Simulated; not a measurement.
Here is a job for the program.
Input:
```yaml
crystal:
  periodic: [false, false, false]
  atoms:
    - {symbol: C, position_ang: [1.27668310, 0.36852878, -0.15104288]}
    - {symbol: C, position_ang: [0.23219705, -0.25268018, 0.28458034]}
    - {symbol: C, position_ang: [-1.18020056, -0.02266933, -0.17076605]}
    - {symbol: H, position_ang: [2.32916855, 0.38664228, 0.00329610]}
    - {symbol: H, position_ang: [0.30850896, -1.03164961, 1.05737034]}
    - {symbol: H, position_ang: [-1.59392448, -0.94403075, -0.57906005]}
    - {symbol: H, position_ang: [-1.21713451, 0.75111155, -0.93205579]}
    - {symbol: H, position_ang: [-1.79869600, 0.27885092, 0.67382098]}
basis:
  gaussian:
    orbitals: 3-21G.json
magnetization: {spin_polarized: true, initial_magnetization: 1}
correlation: {method: ccsd, electrons: outside_noble_gas}
```
The basis file holds 3-21G in the JSON format of the Basis Set Exchange.

Question: What does this run give for the total energy, number of basis functions, coupled-cluster correlation energy (without the perturbative part), MP2 correlation energy, T1 diagnostic, SCF-reference <S^2>?

Answer: 
```yaml
total_energy: -3158.2322 eV
number_of_basis_functions: 37
coupled-cluster correlation energy (without the perturbative part): -0.2804 Eh
MP2 correlation energy: -0.2359 Eh
T1 diagnostic: 0.034
SCF-reference <S^2>: 0.958
```
